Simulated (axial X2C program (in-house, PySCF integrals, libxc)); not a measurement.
**What spin–orbit coupling does to DsO⁺**

Calculated with an in-house all-electron X2C program for linear molecules (integrals from PySCF). Spin-free means the one-electron spin-free X2C Hamiltonian; two-component (2c) means X2C with spin–orbit coupling and atomic mean-field two-electron Coulomb and Gaunt terms, so the difference of the two also holds small scalar two-electron terms. Basis: Ds dyall-cv3z [14s16p12d9f4g], O dyall-av3z [7s6p3d2f] (cores contracted in-house); Gaussian nuclei, density fitting, unrestricted open shells. Masses: Ds 281 u (mass number), O 15.995 u.

Spin-free state: M_S = 3/2, Λ = 2 (beyond evenly filled blocks: π+α, π-α, δ+α, δ+β, δ-α); fragments Ds+ + O.

```json
{"level": "TPSS", "Re (Å)": "1.768", "ωe (cm⁻¹)": "949.4", "De (eV)": "4.607", "μ (D)": "-0.96"}
```

Dipoles are positive if O is the positive end and refer to the centre of mass.

Two-component determinant lowest at the distance of the search:

Ω = 5/2 (⟨Sz⟩ = 0.54, ⟨Lz⟩ = 1.96 at TPSS); fragments Ds+ + O.

```tsv
level	Re (Å)	ωe (cm⁻¹)	De (eV)	μ (D)
TPSS	1.744	976.8	4.258	-0.88
```

Q: From the two tables, how do the constants change at the TPSS level (2c against spin-free)?

A: At the TPSS level Re falls by 0.024 Å and ωe rises by 27.4 cm⁻¹; De is not compared, since the atomic limits differ or miss part of their spin–orbit lowering. The two determinants differ in configuration, so these shifts compare two states and are not the spin–orbit effect on one state.

Dissociation energies refer to the lowest single-determinant-based atoms at the same level and basis. Density functionals use the spin component along the axis (collinear). A 2c atom that is not at its ground J level misses part of its spin–orbit lowering, and De is too large by that part (0.04 eV or less for light atoms). This holds for TPSS. Without a current term, density functionals place determinants with orbital angular momentum somewhat too high. The state is one determinant with fixed occupations, lowest in a PBE0 search at one distance only: followed along the bond, the spin-free determinant M_S = 1/2, Λ = 1 reaches 0.05 eV lower at PBE0, at Re = 1.660 Å, so the state shown is not the lowest. At some level and bond length an empty orbital lies below a filled one.

Run times: of two timed runs behind this (inputs of 2 atoms), the shorter took 14 s of wall time and the longer 15 s, on one thread of Arm Neoverse V1. The hosts were shared with other jobs.
